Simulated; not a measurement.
An input meant for BCl2Me (CH₃BCl₂) (charge 0, singlet).

```yaml
crystal:
  periodic: [false, false, false]
  atoms:
    - {symbol: B, position_ang: [0.396311, 0.697780, 0.016120]}
    - {symbol: Cl, position_ang: [2.162456, 0.731837, 0.016769]}
    - {symbol: Cl, position_ang: [-0.448424, 2.246599, -0.058339]}
    - {symbol: C, position_ang: [-0.384370, -0.656662, 0.033499]}
    - {symbol: H, position_ang: [-0.457803, -1.019037, -1.017587]}
    - {symbol: H, position_ang: [-1.419314, -0.554827, 0.412358]}
    - {symbol: H, position_ang: [0.151134, -1.445690, 0.597181]}
basis:
  gaussian: {orbitals: cc-pVTZ}
magnetization: {spin_polarized: true, initial_magnetization: 6}
hamiltonian: {xc: {name: B97}}
scf: {omitted_lower_state_checks: [starts]}
```

```sh
$ dft run in.yaml --threads 4 --pin off --events-out ev --progress --plain --max-ram 3916MiB
```

Shortened log:

```
Functional definition: B97
1132 factors; their error is unknown
mean field evaluation 1: about -26760.9076 eV, gradient 6.0e1 eV
mean field evaluation 2: about -26631.3226 eV, gradient 1.4e2 eV
mean field evaluation 4: about -26778.7799 eV, gradient 2.5e1 eV
mean field evaluation 8: about -26783.7851 eV, gradient 2.9e0 eV
mean field evaluation 16: about -26783.9418 eV, gradient 2.6e-1 eV
mean field evaluation 32: about -26784.0539 eV, gradient 1.2e-2 eV
mean field evaluation 64: about -26784.0540 eV, gradient 2.6e-5 eV
mean field -26784.05395328 eV, -984.2958278993 hartree, gradient 7.8e-6 eV, S^2 12.011107; 0 other end points of the search recorded, 0 dependent functions left out
reference -26784.05399435 eV, -984.2958294086 hartree; 27, 21 occupied and 143, 149 virtual orbitals, 1132 factors
Total energy: -26784.05399435 eV, -984.2958294086 hartree
Checks for a lower state left out: starts
```

In this input the spin is set far too high (6 unpaired electrons typed, 0 in the singlet as meant). Self-consistency was reached. The result belongs to that input, not to the species as meant.

Timing: the calculation behind this (7 atoms in its input) needed 25 s on 4 threads of Arm Neoverse V2. The host was shared with other jobs. The program was a development build.
